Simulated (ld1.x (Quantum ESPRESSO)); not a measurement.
Results of a calculation; reference values are marked as such.
**Hardness and transferability of assorted potentials**

Generated with ld1.x 7.5 (TM, RRKJ, ultrasoft, PAW), atompaw 4.2 or ONCVPSP 4.0.1. The cutoff is in Ry: for ld1.x and atompaw files where the sum of valence levels is converged to 10 mRy in a Bessel basis, for ONCV files where the hardest occupied wave has 1 mHa per electron of residual kinetic energy. The error is the largest all-electron minus pseudo excitation energy over each file’s own four to seven test configurations (ionisations up to +4, promotions, holes and added fractions of an electron), all of which were solved. The labels leave out finer settings (local radius, basis sizes, second energies), which also bear on the numbers. Spin-polarised tests are not counted. The rows are a selection from randomly drawn settings: files with unsolved tests, undetermined cutoffs or missed reference levels are left out.

A true bound ghost makes a file unfit for plane-wave use even where its test errors are small: the radial tests pick states by their node count and pass the ghost by.

```csv
element,potential,cutoff (Ry),largest error (meV),bound ghosts
N,"TM, PW91, non-relativistic, rc 1.00/1.40/1.45 (spd), local d, core correction no, reference 2s2 2p0",55,+809,none
Br,"PAW, PBE, scalar-relativistic, rc 1.45/1.70/1.75 (spd), local smoothed, core correction yes, reference 4s2 4p5",18,-211,none
Zr,"TM, PBEsol, scalar-relativistic, rc 2.30/1.55/2.20 (spd), local s, core correction yes, reference 4p6 4d1 5s0 5p0",45,-390,none
In,"TM, PBEsol, fully relativistic, rc 2.00/2.45 (sp), local s, core correction yes, reference 5s1.5 5p0",18,-76,none
W,"RRKJ, LDA (PZ), scalar-relativistic, rc 2.40/1.50/2.45 (spd), local s, core correction yes, reference 5p6 5d4 6s1.5 6p0",70,-1238,none
At,"TM semilocal, PBE, scalar-relativistic, rc 1.98/2.60/2.78 (spd), local s, core correction yes, reference 6s2 6p5",30,-321,none
```

Task: Fill in the row for Cs: TM, LDA (PZ), non-relativistic, rc 3.80/3.45/4.20 (spd), local d, core correction yes, reference 5d0 6s1 6p0.

Result: cutoff 6 Ry, largest error -10.0 meV, bound ghosts: p, s.

Task: Fill in the row for In: TM semilocal, PBE, scalar-relativistic, rc 1.70/2.90 (sp), local p, core correction yes, reference 5s1.5 5p1.5.

Result: cutoff 25 Ry, largest error -152 meV, bound ghosts: none.

Task: Fill in the row for Kr: TM semilocal, PBE, scalar-relativistic, rc 1.00/1.45 (sp), local s, core correction yes, reference 4s2 4p6.

Result: cutoff 140 Ry, largest error +51 meV, bound ghosts: none.

Run times: 9 timed runs behind this needed 1.3 to 3.1 s of wall time each (median 1.8 s), on one thread (processor not recorded).
